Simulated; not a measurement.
Species: V III. Configuration: [Ne] 3s2 3p5 3d3 4f1 (not the ground configuration). All-electron calculation, scalar-relativistic Kohn-Sham, BP86, spin-polarised, spherical densities, finite nucleus; open shells are filled with parallel spins first; Fermi nuclear charge, rms radius 3.6002 fm. Program: a radial shooting solver on a logarithmic mesh with Libxc functionals.

Unscreened Slater integrals over Kohn-Sham orbitals (hartree). They are taken over the spin-up orbitals. Empty in this configuration: 4s.

F0(4f,4f): 0.15857
F2(4f,4f): 0.088170
F4(4f,4f): 0.058852
F6(4f,4f): 0.043547
F0(4f,3d): 0.19856
F2(4f,3d): 0.019156
F4(4f,3d): 0.0056129
G1(4f,3d): 0.0060269
G3(4f,3d): 0.0034182
G5(4f,3d): 0.0023315
F0(4f,3p): 0.19878
F2(4f,3p): 0.014116
G2(4f,3p): 0.0018074
G4(4f,3p): 0.0011614
F0(4f,3s): 0.19882
G3(4f,3s): 0.0010182
F0(4f,4s): 0.19431
G3(4f,4s): 0.029415
F0(3d,3d): 0.79615
F2(3d,3d): 0.37735
F4(3d,3d): 0.23662
F0(3d,3p): 0.84860
F2(3d,3p): 0.40829
G1(3d,3p): 0.50727
G3(3d,3p): 0.30907
F0(3d,3s): 0.86944
G2(3d,3s): 0.38811
F0(3d,4s): 0.44005
G2(3d,4s): 0.057348
F0(3p,3p): 0.91475
F2(3p,3p): 0.46066
F0(3p,3s): 0.93856
G1(3p,3s): 0.62459
F0(3p,4s): 0.44931
G1(3p,4s): 0.035972
F0(3s,3s): 0.96474
F0(3s,4s): 0.45219
G0(3s,4s): 0.025828
F0(4s,4s): 0.35379

Derived for the open shells (J is the average intra-shell exchange parameter used in DFT+U). 3p: J = F2/5 = 0.09213 hartree. 3d: Racah B = F2/49 - 5 F4/441 = 0.005018 hartree, C = 35 F4/441 = 0.01878 hartree, C/B = 3.74, F4/F2 = 0.627, J = (F2 + F4)/14 = 0.04385 hartree. 4f: F4/F2 = 0.667, F6/F2 = 0.494, J = (286 F2 + 195 F4 + 250 F6)/6435 = 0.007394 hartree.

Time and hardware: the calculation behind this needed 0.2 s (wall time) on one thread (processor not recorded).
